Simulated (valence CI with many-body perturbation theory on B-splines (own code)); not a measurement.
The numbers below are computed, except where a source is named.
**Hyperfine factors and g values of Cf17+**

Method: relativistic CI+MBPT: three valence electrons over a frozen Dirac-Fock core [Xe] 4f14 5d10, a basis of 7 s, 7 p, 7 d, 7 f, 4 g, 2 h functions for each j, with the one-electron correlation potential Σ1 (screened to all orders), the two-electron term Σ2, the three-electron term Σ3, Breit, model QED; selected single and double excitations, second order for the rest, scaled by the run's own slope (own B-spline code, finite nucleus).

No measured spectrum was set against this ion. As an estimate, terms of the open shell hold to a few per cent of their energy, and close levels can change places; configurations with another count of f electrons can be misplaced by thousands of cm⁻¹.

A/g_I is the dipole constant over the nuclear g factor μ/I (μ in nuclear magnetons, uniformly magnetised nucleus), B/Q the quadrupole constant per barn. Both hold the static response of the core; the bare values leave it out. Large factors of s and p1/2 electrons are usually good to 5 to 10 %; those of open d and f shells near neutrality can be off by tens of per cent, and small factors of p3/2, d and f electrons come from cancelling terms and can be off by a factor of two or in sign, in half-filled shells by more. B is blank for J = 1/2, where it vanishes, and for nearly pure S terms. Energies count from the lowest level.

Levels are named by their leading jj configuration (3d3/2^4 stands for four electrons in 3d with j = 3/2), which in mixed levels can hold well under half, so a name can repeat and another be missing. Letters in brackets count levels of one name in rising energy.

| Level | E (cm⁻¹) | g | A/g_I (MHz) | A/g_I bare | B/Q (MHz/b) | B/Q bare |
| --- | --- | --- | --- | --- | --- | --- |
| (5f5/2 6s^2) J=5/2 | 0 | 0.855 | 1650 | 1870 | 3350 | 2520 |
| (5f7/2 6s^2) J=7/2 | 21023 | 1.142 | 1130 | 1490 | 3980 | 2750 |
| (6s^2 6p1/2) J=1/2 | 21752 | 0.664 | 191000 | 180000 |  |  |
| (5f5/2^2 6s) J=7/2 | 199490 | 0.692 | -58900 | -55400 | 2730 | 2010 |
| (5f5/2^2 6s) J=9/2 | 205450 | 0.987 | 45700 | 43300 | 2670 | 1930 |
| (5f5/2^2 6s) J=3/2 | 207590 | 0.475 | -110000 | -104000 | -1070 | -733 |
| (5f5/2^2 6s) J=5/2 | 209920 | 0.957 | 41900 | 39600 | -615 | -574 |
| (5f5/2 6s 6p1/2) J=5/2 [a] | 216590 | 0.796 | 4350 | 4300 | 2050 | 1630 |
| (5f5/2 5f7/2 6s) J=11/2 [a] | 220410 | 1.128 | 42400 | 40400 | 3420 | 2330 |
| (5f5/2 5f7/2 6s) J=7/2 [a] | 222200 | 1.148 | 33400 | 32000 | -943 | -955 |
| (5f5/2 5f7/2 6s) J=9/2 [a] | 223350 | 1.147 | 33400 | 32100 | 729 | 387 |
| (5f5/2 6s 6p1/2) J=7/2 | 230510 | 1.062 | 90400 | 85400 | -2260 | -2510 |
| (5f5/2 5f7/2 6s) J=9/2 [b] | 232020 | 0.993 | 46.7 | 367 | 2430 | 1710 |
| (5f5/2 5f7/2 6s) J=5/2 [a] | 232390 | 1.048 | -2580 | -2020 | 822 | 771 |
| (5f5/2 5f7/2 6s) J=7/2 [b] | 232500 | 0.972 | -8850 | -8030 | -262 | -308 |
| (5f7/2^2 6s) J=13/2 | 232970 | 1.214 | 43300 | 41400 | 4440 | 2940 |
| (5f5/2^2 6s) J=1/2 | 234800 | 2.436 | 479000 | 453000 |  |  |
| (5f5/2 6s 6p1/2) J=3/2 | 234940 | 0.607 | -138000 | -130000 | -495 | -771 |
| (5f5/2 6s 6p1/2) J=5/2 [b] | 239020 | 1.051 | 42300 | 40200 | 3870 | 3220 |
| (5f7/2 6s 6p1/2) J=7/2 [a] | 241560 | 1.250 | 34100 | 32700 | 2180 | 1050 |
| (6s^2 6p3/2) J=3/2 | 244390 | 1.333 | 9840 | 8500 | 25200 | 22900 |
| (5f5/2 5f7/2 6s) J=3/2 [a] | 245110 | 1.475 | 47500 | 45800 | 1410 | 882 |
| (5f5/2 5f7/2 6s) J=5/2 [b] | 245210 | 1.296 | 89100 | 84500 | -1800 | -1340 |
| (5f5/2 5f7/2 6s) J=11/2 [b] | 246610 | 1.021 | -34600 | -32000 | 5430 | 3750 |
| (5f7/2^2 6s) J=9/2 | 247690 | 1.209 | 63700 | 60400 | 70.3 | 0.925 |
| (5f5/2 5f7/2 6s) J=3/2 [b] | 252250 | 1.108 | 8610 | 8540 | -1270 | -931 |
| (5f5/2 5f7/2 6s) J=13/2 | 256970 | 1.091 | 43800 | 41400 | 7180 | 5080 |
| (5f7/2 6s 6p1/2) J=9/2 | 258190 | 1.184 | 78500 | 74300 | -5450 | -5920 |
| (5f7/2^2 6s) J=7/2 | 259010 | 1.095 | -50200 | -46500 | -509 | -352 |
| (5f5/2 5f7/2 6s) J=1/2 | 260030 | 1.541 | 35800 | 34600 |  |  |
| (5f7/2^2 6s) J=11/2 | 260590 | 0.994 | -39300 | -36700 | 5820 | 4070 |
| (5f7/2 6s 6p1/2) J=5/2 | 260810 | 1.033 | -81900 | -76500 | -555 | -1230 |
| (5f7/2 6s 6p1/2) J=7/2 [b] | 264390 | 1.016 | -7800 | -6860 | 6020 | 4690 |
| (5f7/2^2 6s) J=5/2 | 266950 | 1.320 | 105000 | 99900 | -2280 | -1560 |
| (6s 6p1/2^2) J=1/2 | 269010 | 1.559 | 414000 | 388000 |  |  |
| (5f7/2^2 6s) J=3/2 | 277240 | 1.218 | -95700 | -88500 | -2120 | -1500 |
| (5f7/2^2 6s) J=1/2 | 308980 | 1.989 | 551000 | 518000 |  |  |
| (5f5/2^3) J=9/2 | 418330 | 0.781 | 3350 | 2780 | 538 | 496 |
| (5f5/2^3) J=3/2 | 431420 | 0.810 | -2860 | -2950 | -242 | -333 |
| (5f5/2 6s 6p3/2) J=7/2 [a] | 434270 | 1.141 | 62700 | 59000 | 5350 | 4640 |

The calculation behind this needed 95 s of wall time on one thread of Intel Xeon at 2.3 GHz. The host was shared with other jobs.
